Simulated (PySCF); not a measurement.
H5AsFGa (SMILES [AsH3].[F][GaH2]), singlet, geometry from GFN2-xTB (such geometries of metal compounds can be far from the true shape) (in this run its highest filled SCF level lies above zero, so its values depend strongly on the basis, on diffuse functions most of all), atoms displaced at random by about 0.03 Å a coordinate. Base run: R2SCAN/STO-3G, gradient in PySCF.

Here is a job for PySCF.
```python
from pyscf import gto, scf, dft

mol = gto.Mole()
mol.atom = '''
    Ga   -0.57812435    0.15868164    1.13870728
    H     0.07367368   -0.62707389    2.24200917
    H    -2.00237716   -0.17905437    0.47446784
    F    -0.17540717    1.85921625    1.11509267
    As    0.63297857   -0.58644520   -1.24135091
    H     1.70287328   -0.74352198   -2.33798688
    H    -0.01428733    0.55784809   -2.01813007
    H    -0.24039798   -1.46774865   -1.98741531
'''
mol.basis = 'sto-3g'
mol.verbose = 4
mol.build()

mf = dft.RKS(mol)
mf.xc = 'r2scan'
mf.kernel()
g = mf.nuc_grad_method()
grad = g.kernel()
```

The coordinate followed is y of atom 5.

Each row names what was changed in the base input (with any setting that the change needs).

```
change                                                  dE/dx (Eh/bohr)  net force (Eh/bohr)        outcome
------------------------------------------------------  ---------------  -------------------  -------------
base                                                          -0.026009             0.008329      converged
conv_tol = 1e-4                                               -0.025837             0.008327      converged
density fitting = on                                                  -                    -  not converged
finite difference step (bohr) = 1e-3; conv_tol = 1e-11        -0.025901                    -      converged
grids.level = 1; grid_response = on                           -0.026050             0.000000      converged
finite difference step (bohr) = 1e-4; conv_tol = 1e-11        -0.025901                    -      converged
finite difference step (bohr) = 0.2; conv_tol = 1e-11         -0.025137                    -      converged
grids.level = 0; grid_response = off                          -0.023573             0.047683      converged
grids.level = 0; grid_response = on                           -0.025817             0.000000      converged
grids.level = 1; grid_response = off                          -0.026308             0.020428      converged
conv_tol = 1e-6                                               -0.026001             0.008328      converged
finite difference step (bohr) = 0.01; conv_tol = 1e-11        -0.025899                    -      converged
```

The net force is zero for an exact gradient.
